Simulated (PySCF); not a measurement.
Precursor series Hf NH2-N(CH3)2. All species are isolated molecules in the gas phase. One relaxed conformer stands for each flexible species; it need not be the lowest.

The HOMO from two functionals at the same geometries (PBE-D3(BJ)/def2-SVP), both in PySCF: PBE-D3(BJ)/def2-TZVP and TPSSh-D3(BJ)/def2-TZVP. 

```tsv
species	TPSSh-D3(BJ)/def2-TZVP (eV)
0 of 4 NH2 replaced by N(CH3)2 ([Hf(NH2)4])	-5.89
2 of 4 NH2 replaced by N(CH3)2 ([Hf(NH2)2(N(CH3)2)2])	-5.24
3 of 4 NH2 replaced by N(CH3)2 ([Hf(NH2)(N(CH3)2)3])	-5.17
4 of 4 NH2 replaced by N(CH3)2	-5.11
```

Problem. What does PBE-D3(BJ)/def2-TZVP give for each?

Solution. 
- 0 of 4 NH2 replaced by N(CH3)2 ([Hf(NH2)4]): -5.27
- 2 of 4 NH2 replaced by N(CH3)2 ([Hf(NH2)2(N(CH3)2)2]): -4.67
- 3 of 4 NH2 replaced by N(CH3)2 ([Hf(NH2)(N(CH3)2)3]): -4.61
- 4 of 4 NH2 replaced by N(CH3)2: -4.56
Over these rows, drawn at random from the members with no instability flagged (it was tested for open shells, ions and some series alone), PBE minus TPSSh-D3(BJ): mean +0.57 eV, from +0.55 eV to +0.61 eV.
